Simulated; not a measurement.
Reactions of C$_{2}$H$_{10}$BNSi (`CN(C)B[SiH3]`).

Isolated molecules relaxed with PBE0-D4/def2-TZVP; ΔE leaves out vibrations. CCSD(T)/CBS adds triple-zeta CCSD(T) − MP2 to the extrapolated MP2 energy (def2 sets, frozen cores). This one scheme is used for every species. Functionals use def2-TZVPP. B3LYP here is the variant with VWN-RPA as its local correlation; programs differ in this. Triplets are unrestricted, without spin–orbit coupling. For Ga outer-core shells are correlated without core-valence functions, which leaves a few kJ/mol of doubt a bond. Scalar relativity is left out up to krypton. One conformer a species, not always the lowest.

```csv
reaction,ωB97M-V (kJ/mol),HF/CBS(def2) (kJ/mol),B3LYP-D4 (kJ/mol)
`CN(C)B[SiH3]` → `CNB[SiH3]` + `[CH2]` (triplet),412,256,404
`CN(C)B[SiH3]` → `CNB(C)[SiH3]`,-65,-62,-63
`CN(C)B[SiH3]` → `BN(C)C` + `[SiH2]`,211,187,215
`CN(C)B[SiH3]` + `[SiH3]S` → `[SiH3]BS[SiH3]` + `CNC`,66,57,65
`CN(C)B[SiH3]` + NH₃ → `CN(C)BN` + SiH₄,-105,-123,-103
`CN(C)B[SiH3]` + `COB(S)OC` → `COB(S)O[SiH3]` + `CBN(C)C`,-195,-212,-191
`CN(C)B[SiH3]` + `C[SiH](O)[GaH2]` → `O[SiH]([SiH3])[GaH2]` + `CBN(C)C`,-13,-15,-18
`CN(C)B[SiH3]` + `O[Si](Cl)(Cl)Cl` → `[SiH3]O[Si](Cl)(Cl)Cl` + `BN(C)C`,-124,-158,-125
`CN(C)B[SiH3]` + `OCS` → `[SiH3]BOCS` + `CNC`,11,-8,10
`CN(C)B[SiH3]` + `BOCO` → `OCOB[SiH3]` + `BN(C)C`,4,6,6
```

Task: Give the CCSD(T)/CBS values in the same order. (Estimate.)

Result: The calculation gave: 411, -62, 219, 64, -96, -195, -14, -123, 15, 7 kJ/mol.

Largest T1 diagnostic: 0.015, for `[SiH3]BS[SiH3]`.

Wall-clock times of runs on species here (3 to 15 atoms): PBE0-D4/def2-TZVPP single point (23 runs), 0.25 to 6.5 s each on 2 to 4 threads, plus one NVIDIA H100 GPU for 3 of the runs; PBE0-D4/def2-TZVP vibrational analysis (18 runs), 0.9 s to 5 min each on 2 to 4 threads, plus one NVIDIA H100 GPU for one of the runs. They ran on various AMD EPYC, Arm Neoverse and Intel Xeon processors (where recorded). Some hosts and some GPUs were shared with other jobs. The program was a development build.
